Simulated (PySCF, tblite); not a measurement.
Isomers of C4H14N2SSi2, one GFN2-xTB conformer each. Single-point energies are computed at PBE0/pcSseg-1 (PySCF, gas phase, no added dispersion term), electronic only.

```
                   SMILES  GFN2-xTB relative energy (kJ/mol)
CN[Si@@H]1CCC[Si@@H](S)N1                                0.0
CN[Si@@H]1CC[Si@@H](S)NC1                               90.6
```

Conformers: `[CH3:1][NH:2][Si@@H:3]1[CH2:4][CH2:5][CH2:6][Si@@H:7]([SH:8])[NH:9]1` with C1–N2–Si3–C4 -61°, C6–Si7–S8–H 168°, N2–Si3–C4–C5 -160°, Si3–C4–C5–C6 68°, C4–C5–C6–Si7 -66°, C5–C6–Si7–S8 -77°; `[CH3:1][NH:2][Si@@H:3]1[CH2:4][CH2:5][Si@@H:6]([SH:7])[NH:8][CH2:9]1` with C1–N2–Si3–C4 176°, C5–Si6–S7–H 52°, N2–Si3–C4–C5 -166°, Si3–C4–C5–Si6 60°, C4–C5–Si6–S7 -175°, C5–Si6–N8–C9 53°.

Problem. What does PBE0/pcSseg-1 give for the same structures?

Solution. 
| SMILES | PBE0/pcSseg-1 E (Eh) | PBE0/pcSseg-1 (kJ/mol) | GFN2-xTB (kJ/mol) | point group |
| --- | --- | --- | --- | --- |
| CN[Si@@H]1CCC[Si@@H](S)N1 | -1246.88136 | 0.0 | 0.0 | C1 |
| CN[Si@@H]1CC[Si@@H](S)NC1 | -1246.84038 | 107.6 | 90.6 | C1 |

Both levels put the same isomer lowest. 

Problem. Which frontier levels, dipoles and rotational constants go with these structures?

Solution. 
| SMILES | HOMO (eV, PBE0/pcSseg-1) | LUMO (eV) | dipole (D) | A, B, C (MHz) |
| --- | --- | --- | --- | --- |
| CN[Si@@H]1CCC[Si@@H](S)N1 | -6.67 | 0.71 | 2.83 | 1822, 575.7, 501.5 |
| CN[Si@@H]1CC[Si@@H](S)NC1 | -6.74 | 0.64 | 3.51 | 2562, 478.2, 425.9 |

Problem. What happens when harmonic zero-point energies from GFN2-xTB frequencies are added?

Solution. 
```tsv
SMILES	ZPE (kJ/mol)	electronic (kJ/mol)	with ZPE (kJ/mol)
CN[Si@@H]1CCC[Si@@H](S)N1	470.4	0.0	0.0
CN[Si@@H]1CC[Si@@H](S)NC1	469.5	107.6	106.7
```

The zero-point energies span 0.9 kJ/mol. The order is unchanged.

Wall-clock times with 23 atoms in the input: PBE0/pcSseg-1 NMR shielding in PySCF (2 runs), 1.7 min each. They ran on one thread of Arm Neoverse N1. The times give a sense of scale. The hosts were shared with other jobs, which can slow a run.
